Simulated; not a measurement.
Ag(CNMe)Cl (C2H3AgClN). Total charge 0; singlet. Geometry r2SCAN-D4/def2-SVP, basis def2-TZVP.

```xyz
8

Ag   -1.519   -0.810   -2.184
C    -0.433   -0.232   -0.625
C     0.976    0.520    1.401
Cl   -2.766   -1.473   -3.970
N     0.203    0.110    0.296
H     1.121   -0.327    2.088
H     0.462    1.333    1.935
H     1.957    0.878    1.058
```

```json
{"run": "A", "HOMO (eV)": "-6.89", "LUMO (eV)": "-1.31"}
{"run": "B", "HOMO (eV)": "-5.64", "LUMO (eV)": "-2.12"}
{"run": "C", "HOMO (eV)": "-6.66", "LUMO (eV)": "-1.55"}
{"run": "D", "HOMO (eV)": "-5.71", "LUMO (eV)": "-2.21"}
```

In the def2 sets Ag takes a core potential; there is no spin–orbit coupling. B3LYP takes the VWN-RPA correlation. Another isomer (singlet) lies 0.52 eV lower at PBE0-D4/def2-TZVP; other spin states weren't run for this one.

Task: The runs used B3LYP, PBE, PBE0, revPBE. Estimate which is which.

Result: A PBE0 (25 % exact exchange); B revPBE (0 % exact exchange); C B3LYP (20 % exact exchange); D PBE (0 % exact exchange). Exact exchange lowers occupied and raises empty levels; among semilocal functionals meta-GGAs tend to open the gap a little, and such runs are hard to tell apart. The gap grows from 3.50 eV (PBE) to 5.58 eV (PBE0).

Run times: 4 timed runs behind this (inputs of 8 atoms) took 1.6 to 2.3 s of wall time each, on 2 threads of Intel Xeon 6975P-C. Among them: PBE0-D4/def2-TZVP single point, 2.3 s. Launch command: `dft run in.yaml --threads 2 --pin off --events-out ev --progress --plain --max-ram 4352MiB`. The hosts were shared with other jobs. The program was a development build.
